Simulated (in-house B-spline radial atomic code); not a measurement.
**RPA and G0W0 on BLYP: Ac⁺**

Configuration [Rn] 7s2, mean-field start BLYP. Computed with a B-spline radial code for spherical atoms: all electrons, scalar-relativistic (spin-free one-electron X2C), finite nucleus, each spin shell either full or empty, empty states to l = 9 with an (l + 1/2)⁻⁴ tail; G0W0 by contour deformation at full frequency.

Without the two-electron picture change, the correlation of inner shells comes somewhat too large for so heavy an element.

Command:
```bash
python run_gw.py task.json out
```
Settings (radii: box in bohr, nucleus in fm):
```
Z                        89
electrons                88
configuration            [Rn] 7s2
hamiltonian              x2c
method                   b88,lyp
lmax                     9
rms_radius               5.66974
spin_polarised           False
box_radius               23.78
intervals                69
ion_configuration        [Rn] 7s1
```

Cost of the run: 34 s on 1 thread of Arm Neoverse N1, with other jobs on the host.

Energies (hartree):

```tsv
term	value
mean-field total	-25713.15737
Hartree-Fock functional on these orbitals	-25704.56355
direct second order	-9.0841
second-order exchange	2.2427
SOSEX correction	2.0967
```

Q: What is the RPA correlation energy, and what remains with SOSEX?

A: RPA gives -7.9502 hartree (-2.46 eV per electron); RPA + SOSEX gives -5.8535, and the second-order doubles -6.8414 hartree (no singles). RPA lacks exchange-type terms and so overcorrelates at short range.

Quasi-particle levels (eV):

```json
{"level": "7s", "occupied": "yes", "mean field": "-9.115", "Σx - vxc": "-1.40", "Σc": "?", "QP weight": "?", "G0W0": "?"}
```

G0W0 = mean field + (Σx - vxc) + Σc, with Σc (partial-wave tail included) taken at the quasi-particle energy. Only the outer levels were computed. Levels of low weight are left out.

Q: Where does G0W0 put 7s?

A: At -11.982 eV, with Σc = -1.46 eV and a quasi-particle weight of 0.862. The tabulated removal energy is 11.75 ± 0.03 eV (NIST, semi-empirical); the calculation leaves out spin-orbit coupling, Breit and QED terms, and what these don't explain is the method's own error.

Q: What does it cost to remove one electron (to [Rn] 7s1) by differences of total energies, each species on its own start (correlation terms add to the Hartree-Fock functional)?

A: BLYP 11.724 eV, Hartree-Fock functional 10.514 eV, + RPA 12.191 eV, + RPA + SOSEX 11.907 eV, + second order 13.180 eV. Tabulated: 11.75 ± 0.03 eV (NIST, semi-empirical); the calculation leaves out spin-orbit coupling, Breit and QED terms, and what these don't explain is the method's own error.
